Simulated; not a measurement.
Results of a calculation; reference values are marked as such.
Task: Spin polarisation of the 3d3 shell in V. Start: [Ar] 3d(up 1.5, down 1.5) 4s2; electrons of 3d are moved from spin down to spin up, other shells keep equal spins. Level of theory: non-relativistic Kohn-Sham, PBE, spin-polarised, spherical densities, point nucleus (a radial shooting solver on a logarithmic mesh with Libxc functionals). Estimate the energy gained and the exchange splitting at a moment of 3 Bohr magnetons.

Result: At moment 3 the spin-polarisation energy is -1.814 eV and the 3d exchange splitting 2.402 eV, that is 0.801 eV per Bohr magneton; E = -I m^2/4 would give I = 0.806 eV.

Run times: of two timed runs behind this, the shorter needed 0.13 s of wall time and the longer 0.14 s, on one thread (processor not recorded).
